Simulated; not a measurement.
Coupled-cluster run, CH5FO2Si (`O[SiH2]OCF`).

```yaml
crystal:
  periodic: [false, false, false]
  atoms:
    - {symbol: O, position_ang: [-1.934582, -0.199456, 0.062308]}
    - {symbol: Si, position_ang: [-0.743501, 0.921256, -0.062303]}
    - {symbol: O, position_ang: [0.708927, 0.333101, 0.465248]}
    - {symbol: C, position_ang: [1.335263, -0.793615, -0.008350]}
    - {symbol: F, position_ang: [1.756421, -0.601691, -1.303829]}
    - {symbol: H, position_ang: [-2.250529, -0.428491, 0.937391]}
    - {symbol: H, position_ang: [-0.978457, 2.085398, 0.820516]}
    - {symbol: H, position_ang: [-0.697650, 1.274272, -1.494143]}
    - {symbol: H, position_ang: [0.665602, -1.661287, -0.016204]}
    - {symbol: H, position_ang: [2.221606, -0.980486, 0.602364]}
basis:
  gaussian: {orbitals: def2-TZVPP}
correlation: {method: ccsd_t}
```

```sh
$ dft run in.yaml --threads 4 --pin off --events-out ev --progress --plain --max-ram 10444MiB
```

The program prints (abridged):

```
Functional definition: HF
1436 factors; integrals over basis functions are off by at most 1.3e-3 eV
mean field evaluation 1: about -15753.8719 eV, gradient 4.8e1 eV
mean field evaluation 2: about -15754.1543 eV, gradient 4.8e1 eV
mean field evaluation 4: about -15758.3711 eV, gradient 3.5e0 eV
mean field evaluation 8: about -15758.4252 eV, gradient 2.6e-1 eV
mean field -15758.42534839 eV, -579.1114501089 hartree, gradient 2.2e-6 eV, S^2 0.000000; 0 other end points of the search recorded, 0 dependent functions left out
9 core orbitals not correlated: weight in the atoms' cores, before any rotation towards them, 1.000 or more for the frozen orbitals, at most 0.000 for the correlated occupied ones
reference -15758.42534839 eV, -579.1114501089 hartree; 16, 16 occupied and 211, 211 virtual orbitals, 1436 factors
second order -27.59465929 eV of doubles, -0.00000000 eV of singles
cycle   1  -27.59595200 eV  change   -1.3e-3 eV  update   1.1e-1
cycle   2  -28.21752730 eV  change   -6.2e-1 eV  update   3.0e-2
cycle   3  -28.35853452 eV  change   -1.4e-1 eV  update   1.5e-2
cycle   4  -28.34039321 eV  change    1.8e-2 eV  update   3.1e-3
cycle   5  -28.33954592 eV  change    8.5e-4 eV  update   1.5e-3
cycle   6  -28.34065367 eV  change   -1.1e-3 eV  update   4.2e-4
cycle   7  -28.34043448 eV  change    2.2e-4 eV  update   1.5e-4
cycle   8  -28.34033926 eV  change    9.5e-5 eV  update   4.5e-5
cycle   9  -28.34034636 eV  change   -7.1e-6 eV  update   1.6e-5
perturbative correction -0.95388203 eV, -0.0350545181 hartree
Total energy: -15787.71957678 eV, -580.1879931458 hartree
```

It took 3.5 min on 4 threads of an Arm Neoverse N1 on a shared host, with 4.6 GiB of host memory at the peak.

The correlation energy is -29.294 eV, 3.3 % of it from (T); the T1 diagnostic reads 0.0118.
